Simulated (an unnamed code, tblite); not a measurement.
Cost and result up the ladder for mer-FeBr3(NCMe)3 (C₆H₉Br₃FeN₃) (22 atoms). Total charge 0; doublet. Geometry: PBE-D4/def2-SVP.

Cartesian coordinates in Å:
```
Fe -0.316 0.249 0.744
Br 1.782 1.448 0.950
Br -2.252 -1.083 0.149
Br -1.179 0.963 2.839
N 0.392 -0.330 -0.963
C 0.828 -0.673 -1.989
C 1.380 -1.094 -3.262
H 2.404 -0.686 -3.390
H 0.747 -0.731 -4.097
H 1.430 -2.200 -3.315
N 0.426 -1.211 1.622
C 0.865 -2.101 2.236
C 1.388 -3.186 3.045
H 1.110 -3.027 4.107
H 2.494 -3.227 2.976
H 0.969 -4.157 2.714
N -1.107 1.748 -0.018
C -1.630 2.706 -0.430
C -2.298 3.908 -0.893
H -2.756 4.435 -0.031
H -3.101 3.654 -1.615
H -1.577 4.594 -1.380
```

The unnamed code on 2 threads of AMD EPYC 7R13 on a shared host and a share (18 GiB) of an NVIDIA H100 80GB HBM3; xTB runs through tblite. Times are rough, summed over both states, and most runs start from the orbitals of an earlier one. No level here is sound enough to serve as a yardstick. The other state is a triplet.

The xTB rows come from tblite. Single mean-field runs in def2-TZVP are fitted with def2-universal-jkfit.

Raw xTB energies of ions are shifted by several eV, and xTB has no spin-polarisation term.

```json
{"level": "GFN2-xTB", "functions": "81"}
{"level": "GFN1-xTB", "functions": "90"}
{"level": "PBE-D4/def2-TZVP (with forces)", "functions": "522", "wall time": "9.8 s"}
{"level": "r2SCAN-D4/def2-TZVP (with forces)", "functions": "522", "wall time": "19 s"}
{"level": "PBE0-D4/def2-TZVP", "functions": "522", "wall time": "22 s"}
```

**Question.** Estimate what each level gives for the vertical IE (eV).

**Answer.** 
```
                            level  vertical IE (eV)                                     remarks
                         GFN2-xTB             11.96                                           –
                         GFN1-xTB             12.28                                           –
   PBE-D4/def2-TZVP (with forces)              6.80                                           –
r2SCAN-D4/def2-TZVP (with forces)              6.97                                           –
                PBE0-D4/def2-TZVP              7.21  spin-contaminated (⟨S²⟩ 2.20) (+1 triplet)
```
